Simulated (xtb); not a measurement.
Intended: Cl$_{2}$Pb, singlet, at a GFN2-xTB geometry (such geometries of metal compounds can be far from the true shape), GFN2-xTB run with xtb.

Input for xtb:
```
$ xtb mol.xyz --gfn 2 --chrg 0 --uhf 0 --json

# file mol.xyz
4

Pb    0.00765115   -0.01117216    0.46344358
Cl    1.26191218    1.44651416   -1.10463352
Cl   -1.29881774   -1.39262489   -1.13080023
Cl   -1.29881774   -1.39262489   -1.13080023
```

What the program printed (banner, timings and long lists left out):

```
   ID    Z sym.   atoms
    1   82 Pb     1
    2   17 Cl     2-4

           -------------------------------------------------
          |                Calculation Setup                |
           -------------------------------------------------

########################################################################
[ERROR] Program stopped due to fatal error
-3- Some atoms in the start geometry are *very* close
-2- XTB REFUSES TO CONTINUE WITH THIS CALCULATION!
-1- Found *very* short distance of  0.000E+00 for Cl3-Cl4
########################################################################
```

Question: Why isn't this the intended calculation, and what should change?

Answer: The line of atom 3 was pasted twice. The program stops before any SCF cycle: `-1- Found *very* short distance of  0.000E+00 for Cl3-Cl4`. Mend: delete the second copy.
```diff
 # file mol.xyz
-4
+3
-Cl   -1.29881774   -1.39262489   -1.13080023
```
The mended run converges to -11.49393 Eh.
